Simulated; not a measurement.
The numbers below are computed, except where a source is named.
Rn3+, 83 electrons, occupied as [Hg] 6p3. Level of theory: non-relativistic Kohn-Sham, PW91, spin-polarised, spherical densities, point nucleus; open shells are filled with parallel spins first (spin-orbit coupling, left out, can overturn this in heavy ions); relativity is left out, which matters for an element this heavy (a radial shooting solver on a logarithmic mesh with Libxc functionals).

Normalised radial functions P(r) = r R(r), r in bohr:

r           6d up
0.000931   0.0000
0.001469   0.0000
0.002336   0.0000
0.003716   0.0001
0.005862   0.0004
0.009324   0.0016
0.01483    0.0054
0.0234     0.0168
0.03721    0.0458
0.05918    0.0990
0.09337    0.1406
0.1485     0.0642
0.2362    -0.1462
0.3726    -0.1551
0.5926     0.1939
0.9425     0.2934
1.487     -0.1918
2.365     -0.6593
3.761     -0.4831
5.935     -0.1115
9.438     -0.0046

6d up (empty): eigenvalue -20.192 eV, 3 radial nodes at r = 0.173, 0.471, 1.29 bohr, <r> = 2.95 bohr, 90 % of the charge inside 4.28 bohr.

The run behind this needed 0.21 s of wall time on one thread (processor not recorded).
